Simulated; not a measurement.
Exchange energies: the exact (Fock) value of the Kohn-Sham orbitals and density-functional approximations, as 100 (|E| - |E exact|)/|E exact|, negative where the magnitude is too small. Species: Rg [Rn] 5f14 6d10 7s1; Mg [Ne] 3s2; Rb7+ [Ar] 3d10 4s2; Ne3+ [He] 2s2 2p3. Calculated with a radial shooting solver on a logarithmic mesh with Libxc functionals: non-relativistic Kohn-Sham, exchange-only B88, spin-polarised, spherical densities, point nucleus. Every spin shell is full or empty, so the densities are truly spherical. Functionals are evaluated on that one density, not self-consistently.

\begin{tabular}{lrrrr}
functional & Rg & Mg & Rb7+ & Ne3+ \\ \hline
exact (hartree) & -586.847 & -15.9426 & -94.7679 & -10.4800 \\
LDA & -3.29 & -8.51 & -5.56 & -10.15 \\
B88 & +0.02 & +0.18 & +0.10 & -0.21 \\
PBE & -0.35 & -0.35 & -0.38 & -0.89 \\
revPBE & -0.29 & +0.15 & -0.18 & -0.11 \\
EV93 & -0.61 & +1.94 & +0.11 & +2.48 \\
revTPSS & -0.90 & -0.15 & -0.80 & -0.23 \\
TASK & -1.62 & -2.91 & -2.42 & -2.59 \\
MVS & +0.01 & -0.10 & +0.02 & -0.33 \\
\end{tabular}

Run times: 4 timed runs behind this took 0.13 to 0.51 s of wall time each, on one thread (processor not recorded).
